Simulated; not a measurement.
selenium hexafluoride (F$_{6}$Se), singlet, at a GFN2-xTB geometry. Base run: B3LYP/3-21G run with an electronic-structure code.

The program was given this input:
Input:
```yaml
crystal:
  periodic: [false, false, false]
  atoms:
    - {symbol: F, position_ang: [0.97227429, -1.31989934, -0.49748921]}
    - {symbol: Se, position_ang: [-0.00000000, 0.00000000, 0.00000000]}
    - {symbol: F, position_ang: [1.22973411, 1.08914258, -0.48628133]}
    - {symbol: F, position_ang: [-1.22973411, -1.08914258, 0.48628133]}
    - {symbol: F, position_ang: [-0.69092966, 0.08112488, -1.56556125]}
    - {symbol: F, position_ang: [0.69092966, -0.08112488, 1.56556125]}
    - {symbol: F, position_ang: [-0.97227429, 1.31989934, 0.49748921]}
basis:
  gaussian:
    orbitals: 3-21G.json
hamiltonian:
  xc: b3lyp
```
The basis file holds 3-21G in the JSON format of the Basis Set Exchange.

The base run was repeated with changes; each row names its change, and settings that it needs were set with it.

```
change                                                            ΔE vs base (kcal/mol)  <S^2>
----------------------------------------------------------------  ---------------------  -----
base                                                                              0.000  0.000
charge = 2; multiplicity = 1                                                      850.9  0.000
reference = unrestricted                                                          0.000  0.000
charge = 1; multiplicity = 4                                                      450.1  3.758
charge = 0; multiplicity = 5                                                      377.4  6.006
charge = 0; multiplicity = 5; reference = restricted open-shell                   379.9  6.000
charge = 0; multiplicity = 3                                                      130.8  2.003
charge = -1; multiplicity = 2; reference = restricted open-shell                 -19.92  0.750
charge = 1; multiplicity = 2                                                      330.9  0.752
charge = 1; multiplicity = 2; reference = restricted open-shell                   331.3  0.750
charge = -1; multiplicity = 2                                                    -20.37  0.752
```

All states are at the same geometry, so the differences are vertical. Another spin state of an ion may lie lower. Anions depend strongly on diffuse functions, and one that lies above the neutral species isn't bound at this level. A row whose <S^2> is well above S(S+1) is a mixture of spin states.
